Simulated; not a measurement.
## Ligand exchange: HI + CH6O4Si → HOI + CH6O3Si

Gas-phase species: HI (hydrogen iodide), singlet; CH6O4Si `CO[Si](O)(O)O`, singlet; HOI (hypoiodous acid) `OI`, singlet; CH6O3Si `CO[SiH](O)O`, singlet. The partners trade H for OH: I–H and Si–OH bonds give way to I–OH and Si–H.

Shapes, held fixed at every level: PBE0-D4/def2-TZVP. Flexible molecules stand in one conformer, not always the lowest. Programs: an electronic-structure code. The zero-point and thermal change to 298 K, harmonic and unscaled (PBE0-D4/def2-TZVP), is +1.3 kJ/mol.

```tsv
level	kind	ΔH(298 K) (kJ/mol)	less CCSD(T)/def2-TZVPP
HF/def2-TZVPP	Hartree–Fock	+284.4	+17.3
r2SCAN0-D4/def2-TZVPP	global hybrid	+276.1	+9.0
wB97M-V/def2-TZVPP	range-separated hybrid	+262.3	-4.8
wB97X-V/def2-TZVPP	range-separated hybrid	+258.1	-9.0
MP2/def2-TZVPP	perturbation theory	+274.3	+7.2
CCSD(T)/def2-SVP	coupled cluster or CI	+270.7	+3.6
CCSD/def2-SVP	coupled cluster or CI	+274.7	+7.6
CCSD(T)/def2-TZVPP	coupled cluster or CI	+267.1	0.0
```

The highest level, CCSD(T)/def2-TZVPP, gives ΔH(298 K) = +267.1 kJ/mol; the levels span +258.1 to +284.4. The column of differences is taken from that level and isn't an error. No measured value is set beside it here. For atoms past krypton def2 sets carry core potentials with scalar relativity. Outer-core shells of I are correlated, in sets that cover them unevenly.

Timing: 24 timed runs behind this (inputs of 2 to 12 atoms) needed 0.35 s to 6 min of wall time each (median 4.9 s), on 2 to 4 threads of Arm Neoverse V1 or Arm Neoverse V2 (where recorded). For example: r2SCAN0-D4/def2-TZVPP single point (4 runs), 0.6 to 6 s each; PBE0-D4/def2-TZVP vibrational analysis (4 runs), 3.6 s to 3.2 min each. This isn't a like-for-like benchmark. Some hosts were shared, and the program was a development build.
